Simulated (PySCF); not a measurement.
PySCF input file for Zn(Et)2 (C4H10Zn), SMILES [CH2](C)[Zn][CH2]C, PBE0/def2-TZVP. The structure is a stationary point at PBE-D3(BJ)/def2-SVP. The isomer is the one that the SMILES or the coordinates give; other isomers of the formula were not compared. The values are those of a single conformer.

```python
import numpy as np
from pyscf import gto, scf, dft, lo
from pyscf.data import radii
from pyscf.prop.polarizability import rks as pol

mol = gto.M(
    atom='''
    Zn   -0.00000000   -0.00000000    0.16919756
    C     0.61431114    1.86558663    0.17073534
    C    -0.36826191    2.87857111   -0.43517062
    H     0.85389002    2.14362609    1.22180439
    H     1.58699651    1.90328418   -0.36955433
    H    -0.60031516    2.65381121   -1.49775752
    H    -1.33871740    2.89578167    0.10460400
    H     0.02626633    3.91888897   -0.41044826
    C    -0.61431115   -1.86558662    0.17073533
    C     0.36826192   -2.87857111   -0.43517062
    H    -0.85389005   -2.14362608    1.22180438
    H    -1.58699650   -1.90328418   -0.36955436
    H     0.60031519   -2.65381121   -1.49775750
    H     1.33871740   -2.89578167    0.10460402
    H    -0.02626633   -3.91888898   -0.41044825
    ''',
    basis='def2-TZVP',
    charge=0,
    spin=0,
    symmetry=True,
    max_memory=1600,
    verbose=4,
)
mf = dft.RKS(mol, xc='pbe0').density_fit(auxbasis='def2-universal-jkfit')
mf.grids.level = 3
mf.conv_tol = 1e-10
mf.max_cycle = 100
mf.kernel()
mf.analyze()

# [left out here: the lines that compute and print the populations, bond orders and multipoles]
```

Log of the run:

```
PySCF version 2.14.0

[INPUT] verbose = 4
[INPUT] num. atoms = 15
[INPUT] num. electrons = 64
[INPUT] charge = 0
[INPUT] spin (= nelec alpha-beta = 2S) = 0
[INPUT] symmetry True subgroup None
[INPUT] Mole.unit = angstrom
[INPUT] Symbol           X                Y                Z      unit          X                Y                Z       unit  Magmom
[INPUT]  1 Zn     0.000000000000   0.000000000000   0.169197560000 AA    0.000000000000   0.000000000000   0.319737049345 Bohr   0.0
[INPUT]  2 C      0.614311140000   1.865586630000   0.170735340000 AA    1.160879809869   3.525447792350   0.322643032384 Bohr   0.0
[INPUT]  3 C     -0.368261910000   2.878571110000  -0.435170620000 AA   -0.695914152009   5.439711027985  -0.822353289257 Bohr   0.0
[INPUT]  4 H      0.853890020000   2.143626090000   1.221804390000 AA    1.613618278299   4.050866223572   2.308875674891 Bohr   0.0
[INPUT]  5 H      1.586996510000   1.903284180000  -0.369554330000 AA    2.998988764541   3.596685837417  -0.698356471847 Bohr   0.0
[INPUT]  6 H     -0.600315160000   2.653811210000  -1.497757520000 AA   -1.134431240824   5.014976373201  -2.830351513808 Bohr   0.0
[INPUT]  7 H     -1.338717400000   2.895781670000   0.104604000000 AA   -2.529809244190   5.472234272836   0.197672911534 Bohr   0.0
[INPUT]  8 H      0.026266330000   3.918888970000  -0.410448260000 AA    0.049636169997   7.405626865879  -0.775634799704 Bohr   0.0
[INPUT]  9 C     -0.614311150000  -1.865586620000   0.170735330000 AA   -1.160879828767  -3.525447773453   0.322643013487 Bohr   0.0
[INPUT] 10 C      0.368261920000  -2.878571110000  -0.435170620000 AA    0.695914170906  -5.439711027985  -0.822353289257 Bohr   0.0
[INPUT] 11 H     -0.853890050000  -2.143626080000   1.221804380000 AA   -1.613618334991  -4.050866204675   2.308875655994 Bohr   0.0
[INPUT] 12 H     -1.586996500000  -1.903284180000  -0.369554360000 AA   -2.998988745643  -3.596685837417  -0.698356528539 Bohr   0.0
[...]
MO #225 (A #115), energy= 6.56109894762623 occ= 0
MO #226 (A #116), energy= 6.59084693573442 occ= 0
MO #227 (B #111), energy= 6.59431661206205 occ= 0
MO #228 (B #112), energy= 6.69959235687196 occ= 0
MO #229 (B #113), energy= 22.2397155879854 occ= 0
MO #230 (A #117), energy= 22.3121151916001 occ= 0
MO #231 (B #114), energy= 22.3198553192277 occ= 0
MO #232 (A #118), energy= 22.4228644765167 occ= 0
 ** Mulliken pop on meta-lowdin orthogonal AOs  **
 ** Mulliken pop  **
pop of  0 Zn 1s           1.99998
pop of  0 Zn 2s           1.99975
pop of  0 Zn 3s           1.99932
pop of  0 Zn 4s           0.98708
pop of  0 Zn 5s           0.00501
pop of  0 Zn 6s           0.00073
pop of  0 Zn 2px          1.99997
pop of  0 Zn 2py          1.99997
pop of  0 Zn 2pz          1.99997
pop of  0 Zn 3px          1.99994
pop of  0 Zn 3py          1.99996
pop of  0 Zn 3pz          1.99994
pop of  0 Zn 4px          0.00537
pop of  0 Zn 4py          0.01974
pop of  0 Zn 4pz          0.00266
pop of  0 Zn 5px          0.00248
pop of  0 Zn 5py          0.01852
pop of  0 Zn 5pz          0.00135
pop of  0 Zn 6px          0.00017
pop of  0 Zn 6py          0.00025
pop of  0 Zn 6pz          0.00018
pop of  0 Zn 3dxy         1.97985
pop of  0 Zn 3dyz         1.99506
pop of  0 Zn 3dz^2        1.98355
pop of  0 Zn 3dxz         1.99831
pop of  0 Zn 3dx2-y2      1.96778
pop of  0 Zn 4dxy         0.00032
pop of  0 Zn 4dyz         0.00029
pop of  0 Zn 4dz^2        0.00034
pop of  0 Zn 4dxz         0.00029
pop of  0 Zn 4dx2-y2      0.00049
pop of  0 Zn 5dxy         0.00084
pop of  0 Zn 5dyz         0.00091
pop of  0 Zn 5dz^2        0.00095
pop of  0 Zn 5dxz         0.00105
pop of  0 Zn 5dx2-y2      0.00086
pop of  0 Zn 6dxy         0.00046
pop of  0 Zn 6dyz         0.00023
pop of  0 Zn 6dz^2        0.00021
pop of  0 Zn 6dxz         0.00005
pop of  0 Zn 6dx2-y2      0.00054
pop of  0 Zn 4f-3         0.00000
pop of  0 Zn 4f-2         0.00000
pop of  0 Zn 4f-1         0.00000
pop of  0 Zn 4f+0         0.00000
pop of  0 Zn 4f+1         0.00000
pop of  0 Zn 4f+2         0.00000
pop of  0 Zn 4f+3         0.00000
pop of  1 C 1s            1.99991
pop of  1 C 2s            1.14092
pop of  1 C 3s            0.00583
pop of  1 C 4s            0.00189
pop of  1 C 5s            0.00031
pop of  1 C 2px           1.11325
pop of  1 C 2py           1.30315
pop of  1 C 2pz           1.10060
pop of  1 C 3px           0.00275
pop of  1 C 3py           0.01339
pop of  1 C 3pz           0.00090
pop of  1 C 4px           0.00038
pop of  1 C 4py           0.00073
pop of  1 C 4pz           0.00024
pop of  1 C 3dxy          0.00106
pop of  1 C 3dyz          0.00041
pop of  1 C 3dz^2         0.00142
pop of  1 C 3dxz          0.00075
pop of  1 C 3dx2-y2       0.00227
pop of  1 C 4dxy          0.00028
pop of  1 C 4dyz          0.00025
pop of  1 C 4dz^2         0.00029
pop of  1 C 4dxz          0.00018
pop of  1 C 4dx2-y2       0.00066
pop of  1 C 4f-3          0.00010
pop of  1 C 4f-2          0.00010
pop of  1 C 4f-1          0.00017
pop of  1 C 4f+0          0.00047
pop of  1 C 4f+1          0.00012
pop of  1 C 4f+2          0.00015
pop of  1 C 4f+3          0.00033
pop of  2 C 1s            1.99991
pop of  2 C 2s            1.03766
pop of  2 C 3s            0.00227
pop of  2 C 4s            0.00113
pop of  2 C 5s            0.00004
pop of  2 C 2px           1.08440
pop of  2 C 2py           1.08417
pop of  2 C 2pz           1.10381
pop of  2 C 3px           0.00165
pop of  2 C 3py           0.00153
pop of  2 C 3pz           0.00161
pop of  2 C 4px           0.00024
pop of  2 C 4py           0.00044
pop of  2 C 4pz           0.00018
pop of  2 C 3dxy          0.00075
pop of  2 C 3dyz          0.00039
pop of  2 C 3dz^2         0.00101
pop of  2 C 3dxz          0.00089
pop of  2 C 3dx2-y2       0.00132
pop of  2 C 4dxy          0.00011
pop of  2 C 4dyz          0.00003
pop of  2 C 4dz^2         0.00022
pop of  2 C 4dxz          0.00013
pop of  2 C 4dx2-y2       0.00017
pop of  2 C 4f-3          0.00011
pop of  2 C 4f-2          0.00009
pop of  2 C 4f-1          0.00024
pop of  2 C 4f+0          0.00055
pop of  2 C 4f+1          0.00017
pop of  2 C 4f+2          0.00016
pop of  2 C 4f+3          0.00064
pop of  3 H 1s            0.89384
pop of  3 H 2s            0.00337
pop of  3 H 3s            0.00182
pop of  3 H 2px           0.00013
pop of  3 H 2py           0.00025
pop of  3 H 2pz           0.00058
pop of  4 H 1s            0.89382
pop of  4 H 2s            0.00333
pop of  4 H 3s            0.00182
pop of  4 H 2px           0.00052
pop of  4 H 2py           0.00025
pop of  4 H 2pz           0.00020
pop of  5 H 1s            0.89149
pop of  5 H 2s            0.00340
pop of  5 H 3s            0.00190
pop of  5 H 2px           0.00010
pop of  5 H 2py           0.00007
pop of  5 H 2pz           0.00066
pop of  6 H 1s            0.89152
pop of  6 H 2s            0.00340
pop of  6 H 3s            0.00190
pop of  6 H 2px           0.00055
pop of  6 H 2py           0.00006
pop of  6 H 2pz           0.00022
pop of  7 H 1s            0.89152
pop of  7 H 2s            0.00369
pop of  7 H 3s            0.00210
pop of  7 H 2px           0.00020
pop of  7 H 2py           0.00058
pop of  7 H 2pz           0.00006
pop of  8 C 1s            1.99991
pop of  8 C 2s            1.14092
pop of  8 C 3s            0.00583
pop of  8 C 4s            0.00189
pop of  8 C 5s            0.00031
pop of  8 C 2px           1.11325
pop of  8 C 2py           1.30315
pop of  8 C 2pz           1.10060
pop of  8 C 3px           0.00275
pop of  8 C 3py           0.01339
pop of  8 C 3pz           0.00090
pop of  8 C 4px           0.00038
pop of  8 C 4py           0.00073
pop of  8 C 4pz           0.00024
pop of  8 C 3dxy          0.00106
pop of  8 C 3dyz          0.00041
pop of  8 C 3dz^2         0.00142
pop of  8 C 3dxz          0.00075
pop of  8 C 3dx2-y2       0.00227
pop of  8 C 4dxy          0.00028
pop of  8 C 4dyz          0.00025
pop of  8 C 4dz^2         0.00029
pop of  8 C 4dxz          0.00018
pop of  8 C 4dx2-y2       0.00066
pop of  8 C 4f-3          0.00010
pop of  8 C 4f-2          0.00010
pop of  8 C 4f-1          0.00017
pop of  8 C 4f+0          0.00047
pop of  8 C 4f+1          0.00012
pop of  8 C 4f+2          0.00015
pop of  8 C 4f+3          0.00033
pop of  9 C 1s            1.99991
pop of  9 C 2s            1.03766
pop of  9 C 3s            0.00227
pop of  9 C 4s            0.00113
pop of  9 C 5s            0.00004
pop of  9 C 2px           1.08440
pop of  9 C 2py           1.08417
pop of  9 C 2pz           1.10381
pop of  9 C 3px           0.00165
pop of  9 C 3py           0.00153
pop of  9 C 3pz           0.00161
pop of  9 C 4px           0.00024
pop of  9 C 4py           0.00044
pop of  9 C 4pz           0.00018
pop of  9 C 3dxy          0.00075
pop of  9 C 3dyz          0.00039
pop of  9 C 3dz^2         0.00101
pop of  9 C 3dxz          0.00089
pop of  9 C 3dx2-y2       0.00132
pop of  9 C 4dxy          0.00011
pop of  9 C 4dyz          0.00003
pop of  9 C 4dz^2         0.00022
pop of  9 C 4dxz          0.00013
pop of  9 C 4dx2-y2       0.00017
pop of  9 C 4f-3          0.00011
pop of  9 C 4f-2          0.00009
pop of  9 C 4f-1          0.00024
pop of  9 C 4f+0          0.00055
pop of  9 C 4f+1          0.00017
pop of  9 C 4f+2          0.00016
pop of  9 C 4f+3          0.00064
pop of  10 H 1s           0.89384
pop of  10 H 2s           0.00337
pop of  10 H 3s           0.00182
pop of  10 H 2px          0.00013
pop of  10 H 2py          0.00025
pop of  10 H 2pz          0.00058
pop of  11 H 1s           0.89382
pop of  11 H 2s           0.00333
pop of  11 H 3s           0.00182
pop of  11 H 2px          0.00052
pop of  11 H 2py          0.00025
pop of  11 H 2pz          0.00020
pop of  12 H 1s           0.89149
pop of  12 H 2s           0.00340
pop of  12 H 3s           0.00190
pop of  12 H 2px          0.00010
pop of  12 H 2py          0.00007
pop of  12 H 2pz          0.00066
pop of  13 H 1s           0.89152
pop of  13 H 2s           0.00340
pop of  13 H 3s           0.00190
pop of  13 H 2px          0.00055
pop of  13 H 2py          0.00006
pop of  13 H 2pz          0.00022
pop of  14 H 1s           0.89152
pop of  14 H 2s           0.00369
pop of  14 H 3s           0.00210
pop of  14 H 2px          0.00020
pop of  14 H 2py          0.00058
pop of  14 H 2pz          0.00006
 [note: PySCF takes these on meta-Lowdin orbitals]
 ** Mulliken atomic charges  **
charge of    0Zn =      1.02526
charge of    1C =     -0.69323
charge of    2C =     -0.32602
charge of    3H =      0.10000
charge of    4H =      0.10006
charge of    5H =      0.10237
charge of    6H =      0.10235
charge of    7H =      0.10184
charge of    8C =     -0.69323
charge of    9C =     -0.32602
charge of   10H =      0.10000
charge of   11H =      0.10006
charge of   12H =      0.10237
charge of   13H =      0.10235
charge of   14H =      0.10184
Dipole moment(X, Y, Z, Debye):  0.00000, -0.00000,  0.09851
Mulliken charges [ 0.3548 -0.3614 -0.3968  0.1131  0.1133  0.1183  0.1182  0.118  -0.3614
 -0.3968  0.1131  0.1133  0.1183  0.1182  0.118 ] spin [0. 0. 0. 0. 0. 0. 0. 0. 0. 0. 0. 0. 0. 0. 0.]
lowdin charges [ 0.5148 -0.5243 -0.3613  0.1369  0.1368  0.1203  0.1202  0.114  -0.5243
 -0.3613  0.1369  0.1368  0.1203  0.1202  0.114 ] spin [0. 0. 0. 0. 0. 0. 0. 0. 0. 0. 0. 0. 0. 0. 0.]
meta_lowdin charges [ 1.0253 -0.6932 -0.326   0.1     0.1001  0.1024  0.1023  0.1018 -0.6932
 -0.326   0.1     0.1001  0.1024  0.1023  0.1018] spin [0. 0. 0. 0. 0. 0. 0. 0. 0. 0. 0. 0. 0. 0. 0.]
IAO charges [ 1.1429 -0.804  -0.4095  0.1268  0.1269  0.1301  0.1301  0.1282 -0.804
 -0.4095  0.1268  0.1269  0.1301  0.1301  0.1282] spin [0. 0. 0. 0. 0. 0. 0. 0. 0. 0. 0. 0. 0. 0. 0.]
bond order Zn1-C2: Mayer 0.876, Wiberg (Lowdin) 0.998
bond order Zn1-C3: Mayer 0.037, Wiberg (Lowdin) 0.151
bond order C2-C3: Mayer 1.020, Wiberg (Lowdin) 1.369
bond order C2-H4: Mayer 0.954, Wiberg (Lowdin) 0.865
bond order C2-H5: Mayer 0.954, Wiberg (Lowdin) 0.865
bond order C3-H6: Mayer 0.972, Wiberg (Lowdin) 0.909
bond order C3-H7: Mayer 0.972, Wiberg (Lowdin) 0.909
bond order C3-H8: Mayer 0.964, Wiberg (Lowdin) 0.910
bond order Zn1-C9: Mayer 0.876, Wiberg (Lowdin) 0.998
bond order Zn1-C10: Mayer 0.037, Wiberg (Lowdin) 0.151
bond order C9-C10: Mayer 1.020, Wiberg (Lowdin) 1.369
bond order C9-H11: Mayer 0.954, Wiberg (Lowdin) 0.865
bond order C9-H12: Mayer 0.954, Wiberg (Lowdin) 0.865
bond order C10-H13: Mayer 0.972, Wiberg (Lowdin) 0.909
bond order C10-H14: Mayer 0.972, Wiberg (Lowdin) 0.909
bond order C10-H15: Mayer 0.964, Wiberg (Lowdin) 0.910
dipole / D [ 0.     -0.      0.0985] traceless quadrupole (Buckingham) / D A [[ 2.1922 -1.2065  0.    ]
 [-1.2065 -5.7689 -0.    ]
 [ 0.     -0.      3.5768]]
ESP charges [ 0.374  -0.1426 -0.1106 -0.0033  0.0018  0.0192  0.0145  0.0339 -0.1426
 -0.1106 -0.0033  0.0018  0.0192  0.0145  0.0339]
Isotropic polarizability 76.7714380258
Polarizability anisotropy 35.417458087
```

The calculation finished and met its thresholds.

Cost: about 2.2 core-minutes (a rough figure).
